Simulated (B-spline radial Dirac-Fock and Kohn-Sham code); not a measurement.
Electron momentum distribution of Rf⁸⁷⁺: Compton profiles

System: the Rf⁸⁷⁺ ion in the configuration [Ne] 3s2 3p5 (predicted ground configuration).

Input file task.json (cfg lists n, l and occupation; rrms is the nuclear radius in fm):

```json
{"items": [{
  "Z": 104,
  "q": 87,
  "cfg": [[1, 0, 2], [2, 0, 2], [2, 1, 6], [3, 0, 2], [3, 1, 5]],
  "A": 267,
  "rrms": 5.9532,
  "do": ["scatter"],
  "s": [0.0, 0.05, 0.1, 0.15, 0.2, 0.25, 0.3, 0.35, 0.4, 0.45, 0.5, 0.6, 0.7, 0.8, 0.9, 1.0, 1.1, 1.2, 1.4, 1.6, 1.8, 2.0, 2.5, 3.0, 3.5, 4.0, 5.0, 6.0],
  "pz": [0, 0.1, 0.2, 0.3, 0.4, 0.5, 0.6, 0.8, 1.0, 1.2, 1.4, 1.6, 1.8, 2.0, 2.5, 3.0, 4.0, 5.0, 7.0, 10.0, 15.0, 20.0, 30.0, 40.0, 60.0, 100.0],
  "hv_scatter": [1000, 10000, 17479.3, 20000, 30000, 200000, 500000, 1000000]
}]}
```

Launch: `python xray_run.py task.json out`

Method: the impulse approximation on configuration-average Dirac-Fock orbitals. Computed with a radial finite-basis atomic code. pz is in atomic units of momentum; subshell profiles are per electron, for a selection of subshells; open shells are spread over both j values by their weights.

```
 pz   J total   J 2s1/2   J 2p1/2   J 2p3/2   J 3p3/2
  0    0.3583    0.0217    0.0102    0.0130    0.0294
  1    0.3574    0.0216    0.0102    0.0130    0.0294
1.2    0.3569    0.0216    0.0102    0.0130    0.0294
1.4    0.3564    0.0216    0.0102    0.0130    0.0294
1.6    0.3558    0.0216    0.0102    0.0130    0.0294
1.8    0.3552    0.0215    0.0102    0.0130    0.0294
  2    0.3544    0.0215    0.0102    0.0130    0.0294
2.5    0.3522    0.0214    0.0102    0.0130    0.0294
  3    0.3496    0.0213    0.0102    0.0130    0.0294
  4    0.3428    0.0210    0.0102    0.0130    0.0292
  5    0.3341    0.0206    0.0102    0.0130    0.0289
  7    0.3118    0.0197    0.0102    0.0130    0.0275
 10    0.2689    0.0178    0.0102    0.0128    0.0235
 15    0.1929    0.0140   0.00993    0.0123    0.0137
 20    0.1364    0.0101   0.00945    0.0112   0.00589
 30   0.08170   0.00423   0.00777   0.00810   0.00166
 40   0.05348   0.00153   0.00569   0.00499   0.00154
 60   0.02286  0.000517   0.00254   0.00154  0.000664
100  0.006400  0.000406  0.000493  0.000154  6.61e-05
```

J(0) = 0.3583. The 3p3/2 subshell gives the largest part, 27 %.

Mean momentum ⟨p⟩ by subshell (a.u.): 1s1/2 145, 2s1/2 51.7, 2p1/2 66.0, 2p3/2 48.4, 3s1/2 26.7, 3p1/2 31.4, 3p3/2 26.3.
